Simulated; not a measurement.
Starting geometry of a relaxation: SiH2(CH3)2, start shape: trigonal monopyramidal, second arrangement of the ligands; pre-relaxed with PBE0/def2-TZVP. The geometry shown is the pre-relaxed one.

```xyz
11

Si    -0.5413     0.0000    -0.4846
C     -0.7957     0.0000     1.3711
H     -1.8589     0.0000     1.6219
H     -0.3417    -0.8841     1.8260
H     -0.3417     0.8841     1.8260
C      1.2871     0.0000    -0.9362
H      1.9099     0.0000    -0.0384
H      1.5504    -0.8819    -1.5234
H      1.5504     0.8819    -1.5234
H     -1.2093     1.1982    -1.0695
H     -1.2093    -1.1982    -1.0695
```
Charge 0, spin multiplicity 1.

Where does a relaxation with frozen-core MP2/def2-TZVP, restricted as run take it?

After 4 energy evaluations the energy has fallen by 0.04 kcal/mol and the intended bonds are there, in a shape that is tetrahedral. The end point (Cs): first-order saddle, 173i cm⁻¹. The lowest imaginary mode moves mainly H8, H9, H7. The symmetry of the start probably held the run here.
Followed downhill from there, the structure relaxes by a further 1.59 kcal/mol and now the bonds are those of the previous point, in a shape that is tetrahedral (now against before: another conformation, C–Si–C–H torsions 60/180° against 0/60/120/180°). The end point (C2v): minimum.

Final geometry:
```xyz
11

Si    -0.5405    -0.1104    -0.4833
C     -0.7969     0.1298     1.3581
H     -1.8557     0.0832     1.6190
H     -0.2765    -0.6431     1.9274
H     -0.4140     1.1001     1.6807
C      1.2788    -0.0252    -0.9272
H      1.8434    -0.8003    -0.4051
H      1.4308    -0.1638    -1.9991
H      1.7016     0.9427    -0.6505
H     -1.2816     0.9372    -1.2275
H     -1.0894    -1.4262    -0.8927
```

Bonds are judged by distance (1.2 times the sum of covalent radii, 1.32 for bridging hydrogen, 1.5 where pieces are held stiffly; atoms across a flat four-ring of two O, N, S or halogen bridges, and doubly bridged s-block atoms, are not joined).
